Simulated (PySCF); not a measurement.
All of these have the formula C5H8O2. Theory: PySCF 2.14.0, density-fitted response routines, TDDFT wB97X-D/def2-SVPD, vertical, gas phase, core orbitals frozen in the response. Geometries: PBE0-D3(BJ)/def2-SVP; one conformer of each isolated species. Triplets are in the Tamm–Dancoff approximation.

A. `C=C(OC)C(C)=O`
B. `CC[C@H]1OCC1=O`
C. `CC(=O)CC(C)=O`
D. `COC(=O)C1CC1`

Lowest singlet levels (six at most, fewer where fewer were computed) with oscillator strengths:

1. 204 nm (f 0.000); 155 nm (f 0.303); 152 nm (f 0.030); 150 nm (f 0.008); 148 nm (f 0.157); 141 nm (f 0.017); T1 5.65 eV
2. 289 nm (f 0.006); 277 nm (f 0.000); 191 nm (f 0.000); 177 nm (f 0.093); 164 nm (f 0.097); 158 nm (f 0.014); T1 3.75 eV
3. 286 nm (f 0.000); 210 nm (f 0.006); 163 nm (f 0.003); 162 nm (f 0.012); 161 nm (f 0.005); 158 nm (f 0.033); T1 3.82 eV
4. 308 nm (f 0.000); 238 nm (f 0.135); 178 nm (f 0.049); 163 nm (f 0.000); 162 nm (f 0.002); 161 nm (f 0.035); T1 3.37 eV

Problem. Match each spectrum to its molecule.

Solution. 1 = D, 2 = C, 3 = B, 4 = A.
- A: S1 at 4.03 eV, HOMO-1→LUMO (96%); Löwdin shares by element: HOMO carbon 56% or more, oxygen 30%; LUMO carbon 58% or more, oxygen 23% or more (atoms not listed hold the other 19%); HOMO -8.96 and LUMO 0.35 eV; point group Cs, 2 of its 6 listed states under f = 0.0005.
- B: S1 at 4.33 eV, HOMO→LUMO (96%); Löwdin shares by element: HOMO oxygen 46% or more, carbon 40% or more; LUMO carbon 52% or more, oxygen 31% or more (atoms not listed hold the other 16%); HOMO -9.49 and LUMO 0.77 eV.
- C: S1 at 4.30 eV, HOMO→LUMO (80%), HOMO-1→LUMO+1 (18%); Löwdin shares by element: HOMO oxygen 61%, carbon 20% or more (atoms not listed hold the other 19%); LUMO carbon 39% or more, oxygen 36% (atoms not listed hold the other 25%); HOMO -9.42 and LUMO 0.42 eV.
- D: S1 at 6.09 eV, HOMO→LUMO (95%); Löwdin shares by element: HOMO oxygen 76%, carbon 18% or more; LUMO carbon 41% or more, oxygen 39% (atoms not listed hold the other 20%); HOMO -10.04 and LUMO 2.06 eV.
B and C have S1 within 0.04 eV of each other; their strongest listed levels stand at 7.85 eV (f 0.033) and 7.57 eV (f 0.097).

Cost: 4 timed runs behind this (TDDFT wB97X-D/def2-SVPD; inputs of 15 atoms) needed 77 s to 4.1 min of wall time each, on one thread (processor not recorded).
